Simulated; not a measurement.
Effect of the nuclear size on the nobelium ion No+, [Rn] 5f14 7s1. Method: Dirac Kohn-Sham, exchange-only LDA, spin-unpolarised, spherical densities, finite nucleus; Fermi nuclear charge, rms radius 5.9 fm; computed with a radial shooting solver on a logarithmic mesh with Libxc functionals. The rms radius is varied about that value; shifts are against it.

| rms radius (fm) | total energy shift (eV) | density at nucleus (e/bohr^3) | 1s1/2 shift (meV) | 2s1/2 shift (meV) | 5p1/2 shift (meV) | 6s1/2 shift (meV) | 6p1/2 shift (meV) | 7s1/2 shift (meV) | 7p1/2 (empty) shift (meV) |
|---|---|---|---|---|---|---|---|---|---|
| 4.9433 | -294 | 1.64e+07 | -110000 | -20700 | -41.7 | -75.1 | -4.48 | -5.78 | 0.809 |
| 5.5922 | -95.8 | 1.5e+07 | -35800 | -6750 | -13.7 | -24.5 | -1.47 | -1.88 | 0.263 |
| 5.8989 | 0 | 1.443e+07 | 0.000 | 0.000 | 0.000 | 0.000 | 0.000 | 0.000 | 0.000 |
| 6.1761 | 87.8 | 1.395e+07 | 32800 | 6180 | 12.6 | 22.4 | 1.35 | 1.73 | -0.241 |
| 6.7955 | 288 | 1.301e+07 | 108000 | 20300 | 41.3 | 73.4 | 4.45 | 5.65 | -0.788 |

Slopes of the eigenvalues against <r^2> in GHz/fm^2, as finite differences over the two radii next to the reference (eigenvalue slopes, not the field-shift constants of lines): 1s1/2 2410000, 2s1/2 455000, 5p1/2 923, 6s1/2 1650, 6p1/2 99.3, 7s1/2 127, 7p1/2 (empty) -17.7.

Time and hardware: 5 timed runs behind this took 0.23 s of wall time each, on one thread (processor not recorded).
